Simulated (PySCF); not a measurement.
Point-charge models of Cu(AsH3)(vinyl) (`C=[CH][Cu]<-[AsH3]`) against its computed dipole.

Coordinates (PBE0-D3(BJ)/def2-SVP, Å) and charges (e) from the PBE0/pcSseg-1 (pcSseg-2 on Cu) density (PySCF):

```csv
atom,x,y,z,Mulliken,IAO,Hirshfeld,ESP-fitted
Cu1,-0.069,-0.330,0.150,+0.1671,+0.4187,+0.1414,+0.1828
As2,-0.080,-0.355,2.472,-0.0395,+0.1266,+0.2004,+0.1043
H3,1.191,-0.104,3.252,+0.0913,+0.0005,+0.0042,+0.0441
H4,-0.505,-1.599,3.219,+0.0909,+0.0009,+0.0042,+0.0343
H5,-0.951,0.618,3.235,+0.0912,+0.0004,+0.0040,+0.0445
C6,-0.056,-0.307,-1.755,-0.4745,-0.5776,-0.2496,-0.5874
C7,0.215,0.761,-2.523,-0.1978,-0.3231,-0.1462,-0.2268
H8,-0.293,-1.225,-2.319,+0.0875,+0.1190,+0.0035,+0.1851
H9,0.468,1.744,-2.104,+0.0923,+0.1185,+0.0161,+0.1086
H10,0.205,0.721,-3.623,+0.0915,+0.1161,+0.0220,+0.1104
```

Problem. Compute μ = Σ q r for each scheme (1 e·Å = 4.803 D) and compare with the dipole of the full density.

Solution. The full density gives (-0.12, -0.40, 5.90) D, 5.92 D in size; dipole vectors point from the negative to the positive end.

| scheme | μx | μy | μz | size (D) | share of the full size (%) | angle to the full dipole (°) |
| --- | --- | --- | --- | --- | --- | --- |
| Mulliken | -0.06 | -0.12 | 6.80 | 6.80 | 115 | 3 |
| IAO | -0.15 | -0.52 | 6.07 | 6.10 | 103 | 1 |
| Hirshfeld | -0.16 | -0.56 | 5.96 | 5.99 | 101 | 2 |
| ESP-fitted | -0.12 | -0.38 | 5.90 | 5.91 | 100 | 0 |

Problem. Which set comes closest?

Solution. Length of the difference vector: ESP-fitted 0.02 D, Hirshfeld 0.18 D, IAO 0.21 D, Mulliken 0.94 D. Closest: ESP-fitted. The schemes that divide the density aren't constrained to reproduce the dipole.

Problem. What is left for the Hirshfeld atoms' own dipoles?

Solution. The Hirshfeld atoms' densities add up to the full density, so μ = Σ q r + Σ (atomic dipoles). The atomic dipoles sum to (-0.12, -0.40, 5.90) − (-0.16, -0.56, 5.96) = (0.04, 0.16, -0.06) D, 0.18 D in size.

Problem. With the origin at the mean of the coordinates, (0.012, -0.008, 0.000) Å, which are the largest single terms, by size, of the Hirshfeld dipole along the direction of the full one?

Solution. As2 +2.40, C6 +2.07, C7 +1.81, H10 -0.39, H9 -0.17 D; all 10 atoms together +5.99 D. The single terms depend on the origin, their sum doesn't.

Problem. Give the size of the full dipole in other units.

Solution. 5.92 D = 2.329 au = 1.232 e·Å = 19.75 × 10⁻³⁰ C·m.

Geometry: PBE0-D3(BJ)/def2-SVP; no solvent, vibrations or thermal averaging. The calculation is non-relativistic, for arsenic too.

The PBE0/pcSseg-1 Cu:pcSseg-2 NMR shielding run behind this (10 atoms in its input) took 25 s (wall time) on one thread of Arm Neoverse V2, with a peak memory of 1 GiB. The host was shared, so the time is rough.
